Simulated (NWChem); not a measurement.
Molecule: CH6BF2N; SMILES of its parts B(F)(C)F.N

```xyz
11

B      0.1670    -0.1078     0.0000
F      0.8696     0.2146     1.1491
F      0.8696     0.2146    -1.1491
C     -0.5299    -1.5457     0.0000
H      0.2529    -2.3214     0.0000
H     -1.1523    -1.7250    -0.8928
H     -1.1523    -1.7250     0.8928
N     -1.0456     1.0688     0.0000
H     -1.6339     0.9952    -0.8300
H     -0.5973     1.9869     0.0000
H     -1.6339     0.9952     0.8300
```
Atoms are numbered in this order, from 1.

Results from NWChem. Pople sets run with spherical d functions. Structure relaxed at the PBE0/def2-SVP level. Atomic charges in e: unrestrained fits to the electrostatic potential beside Mulliken populations; buried atoms are poorly determined by the fit.

For level Hartree-Fock/6-31G*:

```yaml
ESP B1: 0.95
Mulliken B1: 1.13
Mulliken F2: -0.49
Mulliken F3: -0.49
ESP C4: -0.51
Mulliken C4: -0.78
ESP N8: -0.57
Mulliken N8: -1.05
```

Problem. How do the values read with level B3LYP/def2-SVP instead?

Solution. The ESP B1 is 0.74. The Mulliken B1 is 0.07 and the Mulliken F2 is -0.20. The Mulliken F3 is -0.20, the ESP C4 is -0.39 and the Mulliken C4 comes out as -0.10. The ESP N8 is -0.37 and the Mulliken N8 is -0.02.
